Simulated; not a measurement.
Reaction: HgI2 (SMILES [I][Hg][I]) → HgI2+ (parent SMILES [I][Hg][I], doublet) + e-
Each species at its own B3LYP-D3(BJ)/def2-TZVP minimum.

Total energies in hartree. Radicals and triplets start from unrestricted determinants; spin-orbit coupling is neglected. Correlated methods leave the cores frozen (noble-gas shells, and filled d and f shells in the p block). Past Kr the def2 sets carry scalar-relativistic core potentials. Spin-orbit terms, left out, reach several kcal/mol for Br and I, and more for heavier atoms. The spin of HgI2+ (parent SMILES [I][Hg][I], doublet) was assumed, and the state is the lowest solution found for it.

| species | HF/def2-TZVPP | CCSD(T)/def2-TZVPP | HF/def2-QZVPP | CCSD(T)/def2-QZVPP | CCSD(T)/def2-SVP | CCSDT(Q)/def2-SVP |
|---|---|---|---|---|---|---|
| 1: HgI2 (SMILES [I][Hg][I]) | -745.95051 | -746.66605 | -745.95417 | -746.73864 | -746.40919 | -746.41045 |
| 2: HgI2+ (parent SMILES [I][Hg][I], doublet) | -745.62207 | -746.31017 | -745.62661 | -746.37755 | -746.06067 | -746.06746 |

Task: Work out the adiabatic ionisation energy (electronic) in eV: take Hartree-Fock from def2-QZVPP, extrapolate the CCSD(T) correlation energy as X^-3 (X = 3, 4), and add CCSDT(Q) - CCSD(T) in def2-SVP. 1 hartree = 27.211 eV.

Result: 
Species 1: correlation (64·(-0.78447) - 27·(-0.71554))/37 = -0.83477; step -0.00126; E1 = -745.95417 + (-0.83477) + (-0.00126) = -746.79020
Species 2: correlation (64·(-0.75094) - 27·(-0.68810))/37 = -0.79680; step -0.00679; E2 = -745.62661 + (-0.79680) + (-0.00679) = -746.43020
-1·E1 +1·E2 = 0.36000 hartree = 9.80 eV.
